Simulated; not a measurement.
The structure below was handed to an optimiser as a first guess. C4H4S2 (intended: SMILES Cc1c(S)c1=S), bond C3-S4 stretched by 0.5 A.

```xyz
10

C     -1.6811    -0.3983     0.0613
C     -0.3332     0.2016    -0.1156
C      1.0328     0.0547    -0.2346
S      2.8830    -1.2860    -0.2708
C      0.4634     1.3072    -0.3278
S      0.6177     2.9169    -0.5459
H     -1.6006    -1.3128     0.6843
H     -2.3489     0.3324     0.5622
H     -2.1009    -0.6629    -0.9310
H      3.0677    -1.1528     1.1179
```
Charge 0, spin multiplicity 1.

Problem. Where does a relaxation with PBE0-D3(BJ)/def2-TZVP, restricted as run take it?

Solution. After 21 energy evaluations the energy has fallen by 48.7 kcal/mol and the intended bonds are there. Against the start: Newly counted as bonds: C3–S4 (2.29 → 1.70 Å). The end point (Cs): minimum.

Final geometry:
```xyz
10

C     -1.6772    -0.4303    -0.0049
C     -0.2955     0.0560    -0.0334
C      1.0178    -0.1834     0.1124
S      2.2775    -1.2624     0.4615
C      0.5910     1.1231    -0.2377
S      0.9581     2.6608    -0.5921
H     -1.7310    -1.4880     0.2523
H     -2.2552     0.1482     0.7204
H     -2.1424    -0.2713    -0.9812
H      3.2568    -0.3526     0.3029
```

Bonds are judged by distance (1.2 times the sum of covalent radii, 1.32 for bridging hydrogen, 1.5 where pieces are held stiffly; atoms across a flat four-ring of two O, N, S or halogen bridges, and doubly bridged s-block atoms, are not joined).

The first relaxation and Hessian took roughly 16 core-minutes.
